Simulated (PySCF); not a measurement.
## Calculated NMR data

- spin–spin couplings from B3LYP/pcJ-1 (spin–dipole term left out of most H,H and C,H couplings)
- geometry: GFN2-xTB
- NMR shieldings at PBE0/pcSseg-1/GIAO
- code: PySCF 2.14.0 with density-fitted response routines
- one computed conformer, one averaged value for each set of equivalent atoms, no solvent, non-relativistic Hamiltonian

Referencing at the same level of theory: TMS for ¹H (31.72 ppm) and ¹³C (186.93 ppm). Multiplet labels drop J under 1 Hz and among equivalent protons, and merge close values. Unscaled 3J(H,H) run several per cent high. Splittings of carbon signals by F and P are missing where no couplings were computed. Where no couplings were computed, multiplicities follow the n + 1 count of equivalent neighbours, and m marks all less simple cases (inequivalent or close neighbours, rings, F or P nearby). Shifts are as computed. Against solution values, carbons near 30 ppm lie about +3 ppm off and those near 130 ppm about +5 ppm. Of 1211 compounds with measured shifts, 218 miss one by over three times the rms of a fit or turn the order of signals round; such compounds aren't used in these exercises. OH and NH positions are gas-phase values without hydrogen bonding to other molecules.

**1.** hexafluorobenzene, C$_{6}$F$_{6}$. ¹³C{¹H} NMR (computed): δ 148.6 (C).

**2.** `C/C=N\NC`, C$_{3}$H$_{8}$N$_{2}$. ¹H NMR (500 MHz, computed): δ 6.22 (q, J = 5.9 Hz, 1H), 4.43 (br s, 1H), 3.28 (s, 3H), 1.61 (d, J = 5.9 Hz, 3H). ¹³C{¹H} NMR (computed): δ 126.6, 41.1, 12.2.

**3.** `N(C)C1=C[N+]([O-])=CC=C1`, C$_{6}$H$_{8}$N$_{2}$O. ¹H NMR (500 MHz, computed): δ 7.61 (d, 1H), 7.43 (s, 1H), 7.03 (m, 1H), 5.93 (d, 1H), 3.20 (br s, 1H), 2.93 (s, 3H). ¹³C{¹H} NMR (computed): δ 151.1, 132.1, 131.9, 123.3, 108.3, 30.5.

Wall times: PBE0/pcSseg-1 NMR shielding (3 runs, 12 to 17 atoms), 26 to 55 s each; B3LYP/pcJ-1 indirect spin-spin coupling (13 atoms), 66 s. They ran on one thread (processor not recorded). This isn't a like-for-like benchmark.
